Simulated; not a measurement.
Reaction (redistribution): trimethylindium + `CC1=CC(C(F)(F)F)=[O+][Ti-]([Cl])([Cl])([Cl])[O]1` → `CC1=CC(C(F)(F)F)=[O+][In-]([CH3])([CH3])[O]1` + `[CH3][Ti]([Cl])([Cl])[Cl]`

Program: an electronic-structure code. Geometries: PBE0-D4/def2-TZVP. ΔE: electronic, gas phase. CCSD(T)/CBS adds triple-zeta CCSD(T) − MP2 to the extrapolated MP2 energy (def2 sets, frozen cores). Functionals use def2-TZVPP. B3LYP here is the variant with VWN-RPA as its local correlation; programs differ in this. HSE06 is defined as in plane-wave codes. def2 core potentials past Kr. For In, Ti outer-core shells are correlated without core-valence functions, which leaves a few kJ/mol of doubt a bond. Scalar relativity is left out up to krypton.

```tsv
level	ΔE (kJ/mol)	difference from CCSD(T)/CBS
PBE-D4	6.8	19.5
PBE0-D4	-2.5	10.2
B3LYP-D4	-4.5	8.2
r2SCAN0-D4	-8.2	4.5
HSE06-D4	-2.4	10.3
ωB97M-V	-12.6	0.1
BLYP	-1.9	10.8
HSE06	-4.7	8.0
BHLYP	-17.1	-4.4
LC-ωPBE	-15.3	-2.6
RPA@PBE/def2-TZVPP	-8.1	4.6
CCSD/def2-SVP	-19.0	-6.3
CCSD(T)/def2-SVP	-1.7	11.0
MP2/def2-TZVPP	-9.9	2.8
SCS-MP2/def2-QZVPP	-26.1	-13.4
CCSD/CBS(def2)	-25.8	-13.1
CCSD(T)/CBS	-12.7	0
```

Largest T1 diagnostic among the species: 0.022, so the coupled-cluster value is less sure than usual.

From BLYP to BHLYP (50 % exact exchange), in def2-TZVPP and without D4, ΔE moves by −15.1 kJ/mol. In def2-TZVPP, CCSD(T) changes the Hartree–Fock value by +23.2 kJ/mol (the triples alone add +13.0 kJ/mol) and MP2 changes it by +17.0 kJ/mol. The D4 term adds +4.2 kJ/mol with B3LYP and +2.4 kJ/mol with PBE0; it sums over pairs of atoms, weighted by their polarisabilities, and B3LYP, whose exchange is more repulsive, gets the larger term.

CCSD(T)/CBS has its own doubt, a few kJ/mol and more with outer-core shells, so smaller differences from it don't rank the levels.

Wall times of runs on species here (8 to 23 atoms): PBE-D4/def2-TZVPP single point (4 runs), 2.3 to 4.5 s each on 4 to 11 threads, plus one NVIDIA H100 GPU for 2 of the runs; PBE0-D4/def2-TZVP vibrational analysis (2 runs), 2.2 to 6 min each on 4 threads. They ran on AMD EPYC 7R13 or AMD EPYC 7R43 (where recorded). Some hosts were shared with other jobs. The program was a development build.
